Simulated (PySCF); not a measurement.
Species: Pt(allyl)Br(PH3), C3H8BrPPt (singlet state).
Bonds: Pt1–C2, Pt1–C3, Pt1–C4, Pt1–Br10, Pt1–P11, C2–C3, C3–C4. Hydrogens: H5, H6 on C2; H7 on C3; H8, H9 on C4; H12, H13, H14 on P11.

Computed with PBE0-D3(BJ)/def2-SVP geometry optimisation, gas phase, def2 core potentials past Kr in PySCF.

Question: List the bond lengths, angles and torsions at this level.

Answer: 
```json
{"bond": "Pt1–C2", "length (Å)": "2.157"}
{"bond": "Pt1–C3", "length (Å)": "2.121"}
{"bond": "Pt1–C4", "length (Å)": "2.134"}
{"bond": "Pt1–Br10", "length (Å)": "2.483"}
{"bond": "Pt1–P11", "length (Å)": "2.288"}
{"bond": "C2–C3, C3–C4", "length (Å)": "1.420"}
{"bond": "C2–H5 and 3 like bonds", "length (Å)": "1.095"}
{"bond": "C3–H7", "length (Å)": "1.096"}
{"bond": "P11–H12, P11–H13, P11–H14", "length (Å)": "1.417"}
```

Bonds in one row agree within 0.01 Å and their mean is given. A selection of angles:
```json
{"angle": "C2–Pt1–C3", "degrees": "38.6"}
{"angle": "C2–Pt1–C4", "degrees": "69.3"}
{"angle": "C2–Pt1–Br10", "degrees": "99.8"}
{"angle": "C2–Pt1–P11", "degrees": "174.8"}
{"angle": "C3–Pt1–Br10", "degrees": "134.0"}
{"angle": "C3–Pt1–P11", "degrees": "138.4"}
{"angle": "C4–Pt1–Br10", "degrees": "167.2"}
{"angle": "C4–Pt1–P11", "degrees": "106.0"}
{"angle": "Br10–Pt1–P11", "degrees": "84.6"}
{"angle": "Pt1–C2–C3", "degrees": "69.3"}
{"angle": "Pt1–C2–H5", "degrees": "102.8"}
{"angle": "Pt1–C2–H6", "degrees": "118.6"}
{"angle": "C3–C2–H5", "degrees": "120.6"}
{"angle": "C3–C2–H6", "degrees": "119.2"}
{"angle": "H5–C2–H6", "degrees": "115.6"}
{"angle": "Pt1–C3–C2", "degrees": "72.1"}
{"angle": "Pt1–C3–H7", "degrees": "114.4"}
{"angle": "C2–C3–C4", "degrees": "118.6"}
{"angle": "C2–C3–H7", "degrees": "119.5"}
{"angle": "Pt1–C4–H8", "degrees": "105.1"}
{"angle": "C3–C4–H9", "degrees": "118.3"}
{"angle": "Pt1–P11–H12", "degrees": "115.5"}
{"angle": "Pt1–P11–H14", "degrees": "122.7"}
{"angle": "H12–P11–H13", "degrees": "99.6"}
```

Dihedral angles: C2–Pt1–C4–C3 -31° (synclinal). The mirror-image conformer, all signs reversed, is as good.

Pt1 (platinum bonded to Br, 3 C and P) has τ5 = (β − α)/60° = 0.13 from the two widest angles, 174.8° and 167.2° (0 for a square pyramid, 1 for a trigonal bipyramid). The C–Pt distances run from 2.121 Å (Pt1–C3) to 2.157 Å (Pt1–C2), a spread of 0.036 Å. P11 (phosphorus bonded to Pt and 3 H) is distorted tetrahedral (angles from 99.1° to 122.7°).

Point group: C1 (no symmetry element, even within 0.4 Å). Whether it is a minimum is left open (no frequencies).

Run time: the PBE0-D3(BJ)/def2-SVP geometry optimisation behind this (14 atoms in its input) took 3.5 min (wall time) on one thread of Arm Neoverse V1, with a peak memory of 0.68 GiB. The host was shared with other jobs, which can slow a run.
